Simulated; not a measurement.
A set of 12 reactions (redistribution), with CCSD(T)/CBS values in kJ/mol:

```csv
reaction,ΔE
`Cl[SiH2][SiH2][GeH3]` + `N=C(F)[SiH3]` → `F[SiH2][SiH2]Cl` + `N=[C]([SiH3])[GeH3]`,-108.2
`[NH2][GeH2][Cl]` + `O[B](O)[SbH2]` → `[NH2][GeH2][B](O)O` + `[Cl][SbH2]`,33.1
`N[B]([GeH3])CF` + `N[SiH2]O[SiH3]` → `N[SiH2][O][GeH3]` + `NB([SiH3])CF`,71.3
`C=C[CH2][InH2]` + `FC1=C(Cl)B1` → `C=C[CH2][InH][Cl]` + `FC1=CB1`,-198.0
`Cl[SiH2][SiH2][GeH3]` + `[NH2][In]([Cl])[Cl]` → `[Cl][In]([Cl])[GeH3]` + `N[SiH2][SiH2]Cl`,-73.0
`CBC(F)S` + `O=C(O)O[SiH3]` → `CBOC(=O)O` + `FC([SiH3])S`,-5.0
`[F][Zn][CH2][SeH]` + `C[O][SnH]([CH3])[OH]` → `C[O][SnH]([CH3])[SeH]` + `O[CH2][Zn][F]`,12.8
`CC[SiH](O)O` + `[CH3][SbH][NH2]` → `CC[SiH2]O` + `[CH3][Sb]([NH2])[OH]`,80.6
`[SiH3]C[SiH]1CO1` + `SC1C[SiH2]1` → `S[SiH]1CO1` + `[SiH3]CC1C[SiH2]1`,-50.9
`[CH3][GeH]([CH3])[Cl]` + `N[SiH2][SiH](N)O` → `[CH3][GeH]([NH2])[Cl]` + `C[SiH2][SiH](N)O`,15.7
`CB[TeH]` + `C[BH][InH2]` → `[InH2][BH][TeH]` + `CBC`,-23.6
`[SiH3]/C=C/C[SiH3]` + `CBF` → `FB[SiH3]` + `CC/C=C/[SiH3]`,81.1
```

Computed with an electronic-structure code on PBE0-D4/def2-TZVP structures; ΔE is electronic, products minus reactants. CBS: MP2 limit from def2 TZ/QZ plus the TZ coupled-cluster correction, frozen cores. This one scheme is used for every species. Double bonds are as drawn, so ΔE can hold a change between cis and trans. DFT in def2-TZVPP. def2 core potentials past Kr. For Ge, In, Sb, Se, Sn, Te outer-core shells are correlated without core-valence functions, which leaves a few kJ/mol of doubt a bond. Scalar relativity is left out up to krypton. One conformer a species, not always the lowest. Close contacts that the SMILES don't draw, and that count in the energies: S···B 2.17 Å in `CBC(F)S`.

Problem. Give the mean, mean absolute and largest difference (level minus CCSD(T)/CBS, kJ/mol) for: PBE-D4, r2SCAN-D4, ωB97X-V, ωB97M-V, B2PLYP, PBE, PBE0, HF/def2-TZVPP, SCS-MP2/def2-TZVPP, HF/def2-QZVPP, MP2/def2-QZVPP, SCS-MP2/def2-QZVPP, HF/CBS(def2), MP2/CBS(def2). (Estimate.)

Solution. The calculation gave: 
| level | mean | mean absolute | largest |
| --- | --- | --- | --- |
| PBE-D4 | 1.4 | 9.3 | 33.0 |
| r2SCAN-D4 | 2.1 | 6.1 | 22.6 |
| ωB97X-V | 0.4 | 3.8 | 16.2 |
| ωB97M-V | 1.6 | 4.2 | 12.8 |
| B2PLYP | -0.3 | 2.6 | -7.5 |
| PBE | 0.8 | 8.9 | 32.7 |
| PBE0 | 1.3 | 6.4 | 26.9 |
| HF/def2-TZVPP | -4.4 | 9.7 | -33.9 |
| SCS-MP2/def2-TZVPP | 1.3 | 3.5 | 8.2 |
| HF/def2-QZVPP | -4.9 | 9.5 | -34.5 |
| MP2/def2-QZVPP | 2.1 | 4.1 | 8.9 |
| SCS-MP2/def2-QZVPP | 0.0 | 3.0 | -10.5 |
| HF/CBS(def2) | -5.0 | 9.5 | -34.6 |
| MP2/CBS(def2) | 1.4 | 4.0 | 9.1 |

The largest T1 diagnostic in the set is 0.016, for `[InH2][BH][TeH]` (customary mark 0.02).

CCSD(T)/CBS is a level of theory with its own doubt, and the functionals carry their triple-zeta basis error, so these figures describe this set and don't rank the functionals.

Wall-clock times of runs on species here (4 to 15 atoms): PBE-D4/def2-TZVPP single point (47 runs), 0.7 to 39 s each on 2 to 4 threads, plus one NVIDIA H100 GPU for 2 of the runs; r2SCAN-D4/def2-TZVPP single point (47 runs), 1.1 to 29 s each on 2 to 4 threads, plus one NVIDIA H100 GPU for 2 of the runs; B97M-V/def2-TZVPP single point (33 runs), 1.6 to 17 s each on 2 to 4 threads; MP2/def2-QZVPP single point (42 runs), 3.1 to 55 s each on 2 to 4 threads, plus one NVIDIA H100 GPU for 2 of the runs; PBE0-D4/def2-TZVP relaxation (47 runs), 4.6 s to 2.8 min each on 2 to 4 threads, plus one NVIDIA H100 GPU for 2 of the runs; CCSD(T)/def2-TZVPP single point (45 runs), 4.5 s to 22 min each on 2 to 4 threads, plus one NVIDIA H100 GPU for 3 of the runs. They ran on various AMD EPYC, Arm Neoverse and Intel Xeon processors (where recorded). Some hosts and some GPUs were shared with other jobs. The program was a development build.
